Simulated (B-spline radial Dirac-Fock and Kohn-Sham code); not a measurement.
Scattering functions of Sg³⁺

System: Sg³⁺, configuration [Rn] 5f14 6d3 (predicted ground configuration).

These are calculated numbers from a B-spline atomic structure program; the model is Dirac-Fock orbitals of the configuration average with a finite nucleus. f₀ is the Fourier transform of the spherical electron density, S the Waller-Hartree incoherent function, and s = sin θ/λ.

```
s (Å⁻¹)       f₀       S
      0  103.000   0.000
   0.04  102.399   0.643
   0.05  102.067   0.989
   0.07  101.201   1.863
   0.08  100.674   2.376
    0.1   99.450   3.514
   0.13   97.252   5.393
   0.16   94.725   7.346
    0.2   91.031   9.905
   0.25   86.192  12.928
   0.32   79.505  16.841
    0.4   72.459  20.984
    0.5   64.837  25.759
   0.62   57.356  30.907
   0.78   49.626  37.015
   0.98   42.477  43.688
   1.22   36.189  50.549
   1.53   29.998  57.849
   1.91   23.925  64.285
   2.39   18.348  70.165
      3   14.398  76.280
   3.75   11.866  82.211
   4.69    9.322  87.208
```

f₀ starts at the number of electrons, 103, and has fallen to half at s ≈ 0.74 Å⁻¹. The sum of ⟨r²⟩ over the electrons is 51.51 bohr².
